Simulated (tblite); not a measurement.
Parent: `[SiH3:1][CH2:2][C:3]1=[CH:4][SiH2:5][CH2:6]1` with Si1–C2–C3–C4 -100°, C4H10Si2.

Computed geometry: GFN2-xTB, gas phase. One conformer each, not checked by frequencies here.

| coordinate of the parent | value |
| --- | --- |
| Si1–C2 | 1.912 Å |
| C2–C3 | 1.477 Å |
| C3=C4 | 1.344 Å |
| C4–Si5 | 1.877 Å |
| Si5–C6 | 1.927 Å |
| C3–C6 | 1.510 Å |
| Si1–C2–C3 | 111.2° |
| C2–C3–C4 | 130.7° |
| C2–C3–C6 | 124.5° |
| C4–C3–C6 | 104.8° |
| C3–C4–Si5 | 94.7° |
| C4–Si5–C6 | 73.0° |
| C3–C6–Si5 | 87.5° |

Question: How does the shared frame change in `[CH3:1][C:2](=[S:3])[C:4]1=[C:5]([CH2:6][SiH3:7])[CH2:8][SiH2:9]1` with C1–C2–C4–C5 0°, C4–C5–C6–Si7 91°, C6H12SSi2? Atoms pair as Si1 = Si7, C2 = C6, C3 = C5, C4 = C4, Si5 = Si9, C6 = C8 (parent first).

Answer: 
| parent | relative | value in the relative | change |
| --- | --- | --- | --- |
| Si1–C2 | Si7–C6 | 1.925 Å | +0.013 |
| C2–C3 | C6–C5 | 1.464 Å | -0.013 |
| C3=C4 | C5=C4 | 1.369 Å | +0.025 |
| C4–Si5 | C4–Si9 | 1.892 Å | +0.015 |
| Si5–C6 | Si9–C8 | 1.934 Å | +0.007 |
| C3–C6 | C5–C8 | 1.505 Å | -0.005 |
| Si1–C2–C3 | Si7–C6–C5 | 109.8° | -1.4 |
| C2–C3–C4 | C6–C5–C4 | 133.2° | +2.5 |
| C2–C3–C6 | C6–C5–C8 | 123.2° | -1.3 |
| C4–C3–C6 | C4–C5–C8 | 103.6° | -1.2 |
| C3–C4–Si5 | C5–C4–Si9 | 95.0° | +0.3 |
| C4–Si5–C6 | C4–Si9–C8 | 72.4° | -0.6 |
| C3–C6–Si5 | C5–C8–Si9 | 89.0° | +1.5 |

Of the parent's bonds, C3–C4 changes most (+0.025 Å). Bonds of the relative outside the shared frame: C1–C2 1.496, C2=S3 1.650, C2–C4 1.416 Å. Point group C1 → C1.

Question: How does the shared frame change in `[N:1]#[C:2][C:3]1=[C:4]([CH2:5][SiH3:6])[CH2:7][SiH2:8]1` with C3–C4–C5–Si6 91°, C5H9NSi2? Atoms pair as Si1 = Si6, C2 = C5, C3 = C4, C4 = C3, Si5 = Si8, C6 = C7 (parent first).

Answer: 
| parent | relative | value in the relative | change |
| --- | --- | --- | --- |
| Si1–C2 | Si6–C5 | 1.922 Å | +0.010 |
| C2–C3 | C5–C4 | 1.466 Å | -0.011 |
| C3=C4 | C4=C3 | 1.358 Å | +0.014 |
| C4–Si5 | C3–Si8 | 1.895 Å | +0.018 |
| Si5–C6 | Si8–C7 | 1.929 Å | +0.002 |
| C3–C6 | C4–C7 | 1.507 Å | -0.003 |
| Si1–C2–C3 | Si6–C5–C4 | 110.1° | -1.1 |
| C2–C3–C4 | C5–C4–C3 | 130.0° | -0.7 |
| C2–C3–C6 | C5–C4–C7 | 125.5° | +1.0 |
| C4–C3–C6 | C3–C4–C7 | 104.5° | -0.3 |
| C3–C4–Si5 | C4–C3–Si8 | 94.4° | -0.3 |
| C4–Si5–C6 | C3–Si8–C7 | 72.7° | -0.3 |
| C3–C6–Si5 | C4–C7–Si8 | 88.4° | +0.9 |

Of the parent's bonds, C4–Si5 changes most (+0.018 Å). Bonds of the relative outside the shared frame: N1≡C2 1.152, C2–C3 1.388 Å. Point group C1 → C1.

Cost: 3 timed runs behind this (GFN2-xTB geometry optimisation; inputs of 16 to 21 atoms) took 1.8 to 6.1 s of wall time each, on one thread of Intel Xeon at 2.5 GHz. The hosts were shared, so the times are rough.
